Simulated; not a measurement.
Rn20+, configuration [Kr] 4d10 4f14 5s2 5p4. Method: scalar-relativistic Kohn-Sham, LDA (Slater exchange, VWN5 correlation), spin-polarised, spherical densities, finite nucleus; open shells are filled with parallel spins first (spin-orbit coupling, left out, can overturn this in heavy ions); Fermi nuclear charge, rms radius 5.6915 fm; computed with a radial shooting solver on a logarithmic mesh with Libxc functionals.

Unscreened Slater integrals over Kohn-Sham orbitals (hartree). They are taken over the spin-up orbitals. Empty in this configuration: 5d.

| integral | value |
|---|---|
| F0(5p,5p) | 1.1409 |
| F2(5p,5p) | 0.61902 |
| F0(5p,5s) | 1.1871 |
| G1(5p,5s) | 0.80007 |
| F0(5p,4f) | 1.3896 |
| F2(5p,4f) | 0.45823 |
| G2(5p,4f) | 0.15052 |
| G4(5p,4f) | 0.13749 |
| F0(5p,5d) | 1.0819 |
| F2(5p,5d) | 0.57511 |
| G1(5p,5d) | 0.72076 |
| G3(5p,5d) | 0.46006 |
| F0(5s,5s) | 1.2426 |
| F0(5s,4f) | 1.4879 |
| G3(5s,4f) | 0.18348 |
| F0(5s,5d) | 1.1187 |
| G2(5s,5d) | 0.52557 |
| F0(4f,4f) | 2.2897 |
| F2(4f,4f) | 1.1736 |
| F4(4f,4f) | 0.75594 |
| F6(4f,4f) | 0.54982 |
| F0(4f,5d) | 1.2859 |
| F2(4f,5d) | 0.38715 |
| F4(4f,5d) | 0.19702 |
| G1(4f,5d) | 0.11802 |
| G3(4f,5d) | 0.12427 |
| G5(4f,5d) | 0.10402 |
| F0(5d,5d) | 1.0337 |
| F2(5d,5d) | 0.55294 |
| F4(5d,5d) | 0.38262 |

Derived for the open shells (J is the average intra-shell exchange parameter used in DFT+U). 5p: J = F2/5 = 0.1238 hartree.

The run behind this took 0.27 s on one thread (processor not recorded).
